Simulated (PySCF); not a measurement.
Several orderings of computed values.

All species are isolated and taken at one optimised geometry, non-relativistic unless stated; the electronic structure was computed with PySCF and density fitting.

Dipoles, sizes and rotational constants follow the conformer. The torsions of the flexible species, by atom-mapped SMILES:
- `[CH3:1][CH:2][C@H:3]([Cl:4])[CH2:5][CH:6]([F:7])[F:8]`: C1–C2–C3–Cl4 -81°, C2–C3–C5–C6 -179°, C3–C5–C6–F7 65°
- `[N:1]#[C:2][CH2:3][CH2:4][SiH2:5][SiH:6][C:7]#[N:8]`: C2–C3–C4–Si5 58°, C3–C4–Si5–Si6 63°, C4–Si5–Si6–C7 -26°
- `[CH:1]#[C:2][C:3]#[C:4][C@H:5]([C:6]=[CH2:7])[CH2:8][CH3:9]`: C4–C5–C6–C7 -1°, C4–C5–C8–C9 -178°
- `[CH3:1][N:2][C:3](=[O:4])[C@@H:5]([CH3:6])[C:7]#[N:8]`: C1–N2–C3–O4 -12°, N2–C3–C5–C6 154°
- `[CH:1]1=[C:2]([CH:3]2[CH2:4][CH2:5]2)[C@@H:6]2[C@@H:7]3[C:8]1[C@H:9]23`: C1–C2–C3–C4 -35°
- `[N:1]#[C:2][CH2:3][CH2:4][SiH:5][SiH2:6][C:7]#[N:8]`: C2–C3–C4–Si5 -60°, C3–C4–Si5–Si6 176°, C4–Si5–Si6–C7 49°
- `[N:1]#[C:2][CH2:3][CH:4][SiH2:5][SiH2:6][C:7]#[N:8]`: C2–C3–C4–Si5 -82°, C3–C4–Si5–Si6 77°, C4–Si5–Si6–C7 179°
- `[CH3:1][NH:2][C:3](=[O:4])[C:5]([CH3:6])[C:7]#[N:8]`: C1–N2–C3–O4 -1°, N2–C3–C5–C6 179°

(1) Rank by isotropic g value, highest first (unrestricted B3LYP/pcH-1, mean-field spin–orbit at GFN2-xTB geometries).
A. `C1=C(C2CC2)[C@@H]2[C@@H]3[C]1[C@@H]32` [radical]
B. `N#CCC[SiH2][SiH]C#N` [radical]
C. `O=C([N]C)[C@@H](C)C#N` [radical]
D. `C[CH][C@H](Cl)CC(F)F` [radical]
E. `[C](=C)[C@@H](C#CC#C)CC` [radical]

(2) By how much do the two ends of that ranking differ?

(3) Rank by smallest rotational constant, highest first (GFN2-xTB).
A. `C(C#N)C[SiH][SiH2]C#N` [radical]
B. `[C@H](C([N]C)=O)(C)C#N` [radical]
C. `CNC(=O)[C](C)C#N` [radical]
D. `N#CC[CH][SiH2][SiH2]C#N` [radical]

(4) Give the two extremes of that set in cm⁻¹.

## Answers

(1) C (2.00802), D (2.00411), B (2.00377), A (2.00236), E (2.00221).

(2) By 0.00581, between `C[N]C(=O)[C@@H](C)C#N` [doublet state] and `C#CC#C[C@H]([C]=C)CC` [doublet state].

(3) B (1.181 GHz), C (1.085 GHz), D (0.595 GHz), A (0.524 GHz).

(4) `N#CCC[SiH][SiH2]C#N` [doublet state]: 0.0175 cm⁻¹; `C[N]C(=O)[C@@H](C)C#N` [doublet state]: 0.0394 cm⁻¹.

Cost: 8 timed runs behind this (inputs of 15 to 18 atoms) took 52 s to 2 min of wall time each (median 86 s), on one thread of various AMD EPYC, Arm Neoverse and Intel Xeon processors. The hosts were shared with other jobs.
